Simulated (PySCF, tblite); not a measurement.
Isomers of C8H9NO. All values are computed: GFN2-xTB (tblite) harmonic vibrations without scaling, gas phase. The method is semi-empirical: single wavenumbers can be off by several per cent or more. One conformer each.

Electronic energies: PBE0/pcSseg-1 single points on the GFN2-xTB geometries (PySCF, gas phase).

```csv
SMILES,"electronic energy, lowest = 0 (kcal/mol)"
C=Nc1ccc(OC)cc1,10.1
[O-][n+]1ccc(C2CC2)cc1,39.3
[H]/N=C/c1ccc(OC)cc1,0.4
CO[C@@]12CC=C(C#N)[C@@H]1C2,33.7
[H]/N=C/c1cccc(OC)c1,0.5
NC(=O)C1C=CC=CC=C1,0.0
C=CCOc1ccncc1,12.4
```

Task: How do GFN2-xTB zero-point energies change the relative energies?

Result: 
| SMILES | ZPE (kcal/mol) | of it from modes above 1550 cm⁻¹ | electronic (kcal/mol) | with ZPE, lowest = 0 (kcal/mol) | lowest mode (cm⁻¹) | rings |
| --- | --- | --- | --- | --- | --- | --- |
| NC(=O)C1C=CC=CC=C1 | 93.5 | 49.9 | 0.0 | 0.0 | 28 | 1 |
| [H]/N=C/c1ccc(OC)cc1 | 93.8 | 46.2 | 0.4 | 0.7 | 73 | 1 |
| [H]/N=C/c1cccc(OC)c1 | 93.8 | 46.3 | 0.5 | 0.8 | 85 | 1 |
| C=Nc1ccc(OC)cc1 | 93.2 | 45.9 | 10.1 | 9.8 | 68 | 1 |
| C=CCOc1ccncc1 | 93.7 | 46.2 | 12.4 | 12.5 | 29 | 1 |
| CO[C@@]12CC=C(C#N)[C@@H]1C2 | 93.7 | 44.6 | 33.7 | 33.9 | 80 | 2 |
| [O-][n+]1ccc(C2CC2)cc1 | 95.3 | 42.2 | 39.3 | 41.1 | 64 | 2 |

The zero-point energies span 2.1 kcal/mol, from `C=Nc1ccc(OC)cc1` to `[O-][n+]1ccc(C2CC2)cc1`. The order is unchanged.

Task: And how do the electronic energies of GFN2-xTB itself compare?

Result: `NC(=O)C1C=CC=CC=C1` 10.6; `[H]/N=C/c1ccc(OC)cc1` 1.3; `[H]/N=C/c1cccc(OC)c1` 1.5; `C=Nc1ccc(OC)cc1` 0.0; `C=CCOc1ccncc1` 3.9; `CO[C@@]12CC=C(C#N)[C@@H]1C2` 23.7; `[O-][n+]1ccc(C2CC2)cc1` 20.7 kcal/mol, lowest = 0. Against the energies above, taken from the same isomer `NC(=O)C1C=CC=CC=C1`, the largest difference is 29.2 kcal/mol.

Task: What do entropy and thermal enthalpy add at 298.15 K and 1 bar (rigid rotor, harmonic oscillator, one conformer each)?

Result: 
```json
{"SMILES": "NC(=O)C1C=CC=CC=C1", "point group": "C1", "symmetry number": "1", "S (cal/(mol K))": "95.5", "H − H(0) (kcal/mol)": "6.52", "ZPE + H − H(0) − TS (kcal/mol)": "71.6"}
{"SMILES": "[H]/N=C/c1ccc(OC)cc1", "point group": "Cs", "symmetry number": "1", "S (cal/(mol K))": "94.3", "H − H(0) (kcal/mol)": "6.47", "ZPE + H − H(0) − TS (kcal/mol)": "72.2"}
{"SMILES": "[H]/N=C/c1cccc(OC)c1", "point group": "Cs", "symmetry number": "1", "S (cal/(mol K))": "94.4", "H − H(0) (kcal/mol)": "6.47", "ZPE + H − H(0) − TS (kcal/mol)": "72.2"}
{"SMILES": "C=Nc1ccc(OC)cc1", "point group": "C1", "symmetry number": "1", "S (cal/(mol K))": "94.4", "H − H(0) (kcal/mol)": "6.51", "ZPE + H − H(0) − TS (kcal/mol)": "71.6"}
{"SMILES": "C=CCOc1ccncc1", "point group": "C1", "symmetry number": "1", "S (cal/(mol K))": "96.5", "H − H(0) (kcal/mol)": "6.39", "ZPE + H − H(0) − TS (kcal/mol)": "71.3"}
{"SMILES": "CO[C@@]12CC=C(C#N)[C@@H]1C2", "point group": "C1", "symmetry number": "1", "S (cal/(mol K))": "94.7", "H − H(0) (kcal/mol)": "6.52", "ZPE + H − H(0) − TS (kcal/mol)": "72.0"}
{"SMILES": "[O-][n+]1ccc(C2CC2)cc1", "point group": "Cs", "symmetry number": "1", "S (cal/(mol K))": "90.1", "H − H(0) (kcal/mol)": "5.82", "ZPE + H − H(0) − TS (kcal/mol)": "74.3"}
```

Wall time of the runs with 19 atoms in the input: PBE0/pcSseg-1 NMR shielding in PySCF (7 runs), 29 s to 2 min each. They ran on one thread of various AMD EPYC, Arm Neoverse and Intel Xeon processors. The hosts were shared, so the times are rough.
